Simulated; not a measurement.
Values are calculated unless marked as measured or tabulated.
All-electron atom: Lu4+ in [Kr] 4d10 4f13 5s2 5p5 6p1 (not the ground configuration).

Code: a radial shooting solver on a logarithmic mesh with Libxc functionals. Model: Dirac Kohn-Sham, BLYP, spin-unpolarised, spherical densities, finite nucleus; open shells fill j = l - 1/2 first; Fermi nuclear charge, rms radius 5.37 fm.

Energy parts (hartree):
| part | energy |
|---|---|
| total | -14575.2671 |
| kinetic | 16243.4128 |
| electron-nucleus | -36105.7384 |
| Hartree | 5588.1198 |
| exchange-correlation | -301.0612 |

Orbitals (lengths in bohr, moments of r in powers of bohr; <r^-3> diverges for s and p1/2):
| orbital | occ. | eigenvalue (hartree) | <1/r> | <r^-3> |
|---|---|---|---|---|
| 1s1/2 | 2 | -2322.803 | 82.18 | - |
| 2s1/2 | 2 | -396.9026 | 19.88 | - |
| 2p1/2 | 2 | -379.0037 | 19.86 | - |
| 2p3/2 | 4 | -337.9248 | 16.96 | 14150 |
| 3s1/2 | 2 | -91.55690 | 7.291 | - |
| 3p1/2 | 2 | -83.62241 | 7.208 | - |
| 3p3/2 | 4 | -74.86183 | 6.462 | 3144 |
| 3d3/2 | 4 | -61.36350 | 6.353 | 539.8 |
| 3d5/2 | 6 | -59.45070 | 6.173 | 465.6 |
| 4s1/2 | 2 | -19.88046 | 3.057 | - |
| 4p1/2 | 2 | -16.64630 | 2.947 | - |
| 4p3/2 | 4 | -14.64604 | 2.688 | 718.0 |
| 4d3/2 | 4 | -9.31988 | 2.469 | 106.7 |
| 4d5/2 | 6 | -8.95354 | 2.406 | 90.26 |
| 4f5/2 | 6 | -2.40570 | 1.907 | 15.15 |
| 4f7/2 | 7 | -2.34606 | 1.880 | 14.47 |
| 5s1/2 | 2 | -4.11526 | 1.183 | - |
| 5p1/2 | 2 | -3.17002 | 1.066 | - |
| 5p3/2 | 3 | -2.87503 | 0.9818 | 105.2 |
| 6p1/2 | 1 | -1.13845 | 0.4485 | - |
| 6p3/2 | 0 | -1.07852 | 0.4255 | 22.02 |

The highest occupied level is 6p1/2 at -30.979 eV. Summed over all electrons, <r^2> = 35.81 bohr^2, which gives a Langevin (diamagnetic) susceptibility term of -28.4 x 10^-6 cm^3/mol. The density falls to 0.001 e/bohr^3 at r = 3.94 bohr. The electron density at the nucleus is 1.112e+06 e/bohr^3.

Timing: the run behind this took 0.16 s on one thread (processor not recorded).
